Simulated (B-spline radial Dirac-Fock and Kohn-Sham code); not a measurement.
**EELS cross sections of the Lv P2 (6p1/2) edge**

System: neutral livermorium in the configuration 1s2 2s2 2p6 3s2 3p6 3d10 4s2 4p6 4d10 4f14 5s2 5p6 5d10 5f14 6s2 6p6 6d10 7s2 7p4 (predicted ground configuration). Method: the first Born approximation with generalised oscillator strengths from a Dirac-Hartree-Slater potential (longitudinal and transverse terms; continuum final states only, so no white lines or fine structure). Computed with a radial B-spline solver. The edge is taken at 154.0 eV (orbital energy of the model).

Edge shape dσ/dE in barn per eV:

```csv
E − edge (eV),"80 kV, 5 mrad","100 kV, 100 mrad","300 kV, 50 mrad"
1,176,322,182
3,199,370,209
6,204,404,227
10,192,436,241
15,167,401,221
20,144,353,195
30,111,293,161
40,88.3,265,144
50,70.8,260,140
65,51.1,186,101
80,37.5,135,73.2
100,25.5,99.3,53.8
125,16.4,73.7,39.8
150,10.9,57.8,31.0
200,5.20,38.8,20.5
250,2.71,27.6,14.4
300,1.51,20.2,10.5
```

For the first setting the maximum lies 6 eV above the edge. The intensity 300 eV above the edge is 0.74 % of the maximum.
